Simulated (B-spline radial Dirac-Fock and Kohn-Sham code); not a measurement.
Z = 91 (protactinium), transition energy 477 keV. Model: a Dirac-Hartree-Slater potential of the neutral atom with a Latter tail (no hole, which puts coefficients of high multipoles low close above an edge), finite nucleus with surface currents. Program: a radial B-spline solver. Subshells that would emit electrons below 1 keV are left out.

Question: A pure transition shows α(K) = 0.0767, L1/L2 = 0.365 and L1/L3 = 1.80. What is its multipolarity?
A. E2
B. M3
C. M2
D. E1
E. E4
F. M1
G. M4
H. E3

Answer: H. For comparison, α(K), L1/L2, L1/L3 are E1 0.0116, 5.17, 9.06; E2 0.0305, 0.739, 2.51; E4 0.183, 0.265, 1.52; M1 0.209, 8.03, 199; M2 0.534, 6.09, 23.8; M3 1.11, 4.42, 5.42; M4 2.30, 3.43, 2.29.

Values without a named source are computed, but for edge energies of neutral atoms, which are taken from tables.
